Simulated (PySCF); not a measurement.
Calculation: PBE-D3(BJ)/def2-TZVP // B3LYP-D3(BJ)/def2-SVP run with PySCF. All species are isolated molecules in the gas phase. One relaxed conformer stands for a flexible species; it need not be the lowest. 

Reference species: [In(CH3)3(NCH)] (neutral, multiplicity 1).

| Property | Value |
|---|---|
| HOMO | -5.31 eV |
| HOMO–LUMO gap | 3.44 eV |
| S1 oscillator strength | 0.000 |

Changed species: [In(CH3)3(H2O)] (adduct with H2O; the reference has adduct with NCH).

Task: What does the change do to the HOMO, HOMO–LUMO gap and S1 oscillator strength?

Result: the HOMO falls by 0.17 eV, to -5.48 eV; the HOMO–LUMO gap increases by 0.83 eV, to 4.27 eV; the S1 oscillator strength is nearly the same.
